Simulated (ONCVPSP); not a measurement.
# platinum: ONCV pseudisation with PBE, scalar-relativistic reference atom.

```
Element                 : Pt (Z = 78)
Generator               : ONCVPSP 4.0.1
Type                    : optimised norm-conserving Vanderbilt (ONCV)
Functional              : PBE
Relativity              : scalar-relativistic
Frozen core             : [Kr] 4d10
Valence charge          : 32
Reference configuration : 4f14 5s2 5p6 5d10
Partial waves           : 5s: rc 1.60 bohr, ncon 4, nbas 8, qcut 7.7 1/bohr, 2 projectors, debl 1.5 Ha; 5p: rc 1.55 bohr, ncon 4, nbas 8, qcut 9.4 1/bohr, 1 projector; 5d: rc 1.80 bohr, ncon 4, nbas 9, qcut 7.8 1/bohr, 1 projector; 4f: rc 0.80 bohr, ncon 4, nbas 8, qcut 23.5 1/bohr, 2 projectors, debl 0.8 Ha
Local potential         : polynomial inside 0.60 bohr (lpopt 5, dvloc0 0 Ha)
Core correction         : polynomial model core, fcfact 0.7
```

In the s channel the program set the typed energies aside and used -3.653, 0.250 Ha. In the f channel the program set the typed energies aside and used -2.484, 0.250 Ha.

All-electron outer shells of the reference configuration (PBE, scalar-relativistic, ld1.x):

```tsv
shell	level (eV)	outermost node (bohr)	outermost maximum (bohr)
5s	-99.40	0.49	0.87
4f	-67.59	–	0.38
5p	-53.73	0.53	0.98
5d	-4.46	0.57	1.28
```

(1) Estimate the cutoffs (Ha) at which the residual kinetic energy of the hardest occupied pseudo-wave falls to 1 and 0.1 mHa per electron.

(2) What does a ghost test show?

(3) Which valence shell sets the plane-wave cutoff?

(4) Tests: 4f14 5s2 5p6 5d9 6s1; 4f14 5s2 5p6 5d9; 4f14 5s2 5p6 5d8; 4f13 5s2 5p6 5d10 6s1. Which has the largest error in its energy relative to the reference configuration, and how large is it?

Answers

(1) 227 Ha and 247 Ha.

(2) Ghosts flagged at negative energy: s at -749.5 eV, p at -364.6 eV; GHOST(+) flagged for d at 19.0 eV. A true bound ghost makes a file unfit for plane-wave use.

(3) 4f: 227 Ha for 1 mHa per electron, against 29 Ha for 5p.

(4) 4f13 5s2 5p6 5d10 6s1, with +1159 meV (all-electron minus pseudo) on +68.94 eV.

Timing: the ONCVPSP run behind this took 6.6 s (wall time) on one thread (processor not recorded).
